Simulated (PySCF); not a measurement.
Labels have come off several samples. The candidates:

A. SMILES N#CC1CC1
B. SMILES C/C=C\C#N
C. SMILES [BH2-]1[NH2+][BH2-][NH+]1C1CCC1

Spectrum 1. ¹³C{¹H} NMR (computed): δ 59.2 (CH), 32.2 (CH2), 15.6 (CH2).

Spectrum 2. ¹³C{¹H} NMR (computed): δ 160.7 (CH), 120.2 (C), 107.7 (CH), 20.5 (CH3).

Spectrum 3. ¹³C{¹H} NMR (computed): δ 126.8 (C), 9.2 (CH2), -2.2 (CH).

Method: PBE0-D3(BJ)/def2-SVP structure, J couplings at B3LYP/pcJ-1 (spin–dipole term left out of most H,H and C,H couplings), shieldings: GIAO PBE0/pcSseg-1, in PySCF (one computed conformer, non-relativistic, rapidly exchanging positions averaged, no solvent model).

Referencing at the same level of theory: ¹³C (σref 184.41) against TMS. Carbons bonded to boron are broad in practice. Shifts are as computed. Against solution values, carbons near 30 ppm lie about +2 ppm off and those near 130 ppm about +5 ppm. Of 1211 compounds with measured shifts, 218 miss one by over three times the rms of a fit or turn the order of signals round; such compounds aren't used in these exercises.

Problem. Which spectrum belongs to which compound?

Solution. 1–C, 2–B, 3–A.

- Spectrum 1 (C): 3 ¹³C signals; δC 59.2 is an sp3 CH bonded to N; δC 32.2 is an sp3 CH2 in a ring.
- Spectrum 2 (B): 4 ¹³C signals; δC 160.7 is an alkene CH; δC 120.2 is a nitrile carbon.
- Spectrum 3 (A): 3 ¹³C signals; δC 126.8 is a nitrile carbon; δC 9.2 is a three-membered-ring carbon.

Wall times: PBE0/pcSseg-1 NMR shielding (3 runs, 10 to 22 atoms), 4.5 to 36 s each; B3LYP/pcJ-1 indirect spin-spin coupling (2 runs, 10 atoms), 9.4 to 9.8 s each. They ran on one thread of various AMD EPYC, Arm Neoverse and Intel Xeon processors. The times give a sense of scale, and aren't a controlled comparison. The hosts were shared, so the times are rough.
